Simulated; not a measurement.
Kinetic energies: the exact non-interacting value of the Kohn-Sham orbitals and orbital-free approximations, as 100 (|E| - |E exact|)/|E exact|, negative where the magnitude is too small. Species: Ra+ [Rn] 7s1; Rg [Rn] 5f14 6d10 7s1; He [He]; Fr [Rn] 7s1; Tc [Kr] 4d5 5s2. All-electron calculation, non-relativistic Kohn-Sham, PBE, spin-polarised, spherical densities, point nucleus. Program: a radial shooting solver on a logarithmic mesh with Libxc functionals. Every spin shell is full or empty, so the densities are truly spherical. Functionals are evaluated on that one density, not self-consistently.

functional,Ra+,Rg,He,Fr,Tc
exact (hartree),23093.1,40074.9,2.85595,22474.8,4204.49
Thomas-Fermi,-4.46,-4.14,-11.25,-4.48,-5.53
von Weizsacker,-65.72,-68.31,0.00,-65.59,-56.30
TF + vW,+29.82,+27.55,+88.75,+29.93,+38.17
TF + vW/9,-0.65,-0.62,-0.13,-0.65,-0.67
TF + vW/5,+2.40,+2.20,+8.75,+2.41,+3.21
LC94,+0.04,+0.04,-0.44,+0.04,+0.08
APBEK,+0.06,+0.05,-0.51,+0.06,+0.14
revAPBEK,+0.19,+0.17,+0.38,+0.19,+0.34
Perdew 92,-0.64,-0.61,-0.11,-0.65,-0.66
Pearson,-0.79,-0.74,-4.91,-0.80,-0.96
PG1,+11.97,+10.94,+51.16,+12.02,+16.04
DePristo-Kress,-0.18,-0.20,-0.41,-0.18,-0.06
Ernzerhof,-0.45,-0.45,+3.08,-0.45,-0.37

Time and hardware: 5 timed runs behind this took 0.06 to 0.31 s of wall time each (median 0.26 s), on one thread (processor not recorded).
